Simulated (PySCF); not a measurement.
# Exercise with solution: refractive index and permittivity of the vapour

C₃H₅GeNO, SMILES C=[CH][Ge@@H]1[N]=C[O]1.

The structure is a stationary point at PBE0-D3(BJ)/def2-SVP. The structure was generated by enumeration; whether it is a known compound was not checked. The values are those of a single conformer.

ωB97X/def2-TZVP run with PySCF gives a mean static polarisability of 67.7 bohr³ and a dipole moment of 2.72 D. Take an ideal gas at 298.15 K and 0.01 bar, whether or not the substance is that volatile.

**Question.** Work out n − 1 in the optical limit and the static ε − 1.

**Answer.** 
Polarisability volume α' = 67.7 × 0.148185 = 10.03 Å³. Number density N = p/kT = 2.43e-7 Å⁻³.
Dilute limit of Lorentz–Lorenz: n − 1 = 2π N α' = 1.5e-5.
Orientation term of Debye: μ²/(3kT) = 8.098 Å³ × μ²(D²) = 59.91 Å³.
ε − 1 = 4π N (α' + μ²/3kT) = 0.00021. Orientation of the dipole supplies 86 % of the static response; it can't follow optical fields. Vibrational polarisation and dispersion are left out.
